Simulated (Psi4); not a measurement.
C6H11O (SMILES [CH2]C(C)CC(C)=O), doublet, at a GFN2-xTB geometry.

Psi4 was given this input:
```
memory 2 GB

molecule mol {
0 2
  C    -1.656347    1.876442   -0.363741
  C    -0.952940    0.591430   -0.450077
  C    -1.883484   -0.591915   -0.199048
  C     0.214751    0.580778    0.603523
  C     1.132903   -0.586915    0.347033
  C     2.260856   -0.299956   -0.611774
  O     0.964630   -1.670100    0.851572
  H    -2.481574    1.997734    0.310763
  H    -1.259498    2.750538   -0.843526
  H    -0.488133    0.492549   -1.439025
  H    -2.628390   -0.656162   -0.988712
  H    -2.397519   -0.472065    0.751764
  H    -1.323845   -1.522921   -0.170511
  H    -0.229661    0.491649    1.594774
  H     0.764972    1.518432    0.528165
  H     1.896416    0.241341   -1.481354
  H     2.739054   -1.225395   -0.921377
  H     2.996715    0.325908   -0.109032
}

set basis 6-31g
set reference uhf
set freeze_core true

energy('mp2')
print_variables()
```

Problem. What does this run give for the total energy, MP2 correlation energy, number of basis functions, SCF-reference <S^2>, nuclear repulsion energy?

Solution. 
| Property | Value |
|---|---|
| total energy | -308.9417 Eh |
| MP2 correlation energy | -0.6453 Eh |
| number of basis functions | 85 |
| SCF-reference <S^2> | 0.764 |
| nuclear repulsion energy | 305.0226 Eh |

These values belong to the state on which the SCF converged, which isn't shown to be the lowest.
